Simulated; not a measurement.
The nuclear charge of neutral roentgenium is varied continuously with 111 electrons held in [Rn] 5f14 6d10 7s1 (a fixed model configuration). Method: Dirac Kohn-Sham, PBEsol, spin-unpolarised, spherical densities, finite nucleus; Fermi nuclear charge, rms radius 6.05 fm (estimated from 0.836 A^(1/3) + 0.57 fm); computed with a radial shooting solver on a logarithmic mesh with Libxc functionals. By the Hellmann-Feynman theorem dE/dZ = E(electron-nucleus)/Z, the electronic potential at the nucleus (averaged over a nucleus of fixed radius).

Z      E (hartree)  E(electron-nucleus)/Z (hartree)   HOMO  e(HOMO) (eV)  <r> HOMO (bohr)
110.8  -45958.0740                         -1142.07  6d5/2        -3.640            1.989
110.9  -46072.3968                         -1144.39  6d5/2        -4.544            1.964
111    -46186.9520                         -1146.71  6d5/2        -5.475            1.941
111.1  -46301.7399                         -1149.05  6d5/2        -6.432            1.920
111.2  -46416.7613                         -1151.38  6d5/2        -7.412            1.899
111.3  -46532.0167                         -1153.73  6d5/2        -8.416            1.880
111.4  -46647.5067                         -1156.07  6d5/2        -9.442            1.861
111.5  -46763.2319                         -1158.43  6d5/2       -10.490            1.843
111.6  -46879.1929                         -1160.79  6d5/2       -11.558            1.826
111.7  -46995.3903                         -1163.16  6d5/2       -12.647            1.810
111.8  -47111.8248                         -1165.53  6d5/2       -13.755            1.794
111.9  -47228.4970                         -1167.91  6d5/2       -14.882            1.779
112    -47345.4075                         -1170.30  6d5/2       -16.028            1.764

The central difference of E at Z = 111 is -1146.715 hartree, to compare with the third column; the second derivative is -23.3 hartree.

Timing: 13 timed runs behind this took 0.21 to 0.23 s of wall time each (median 0.22 s), on one thread (processor not recorded).
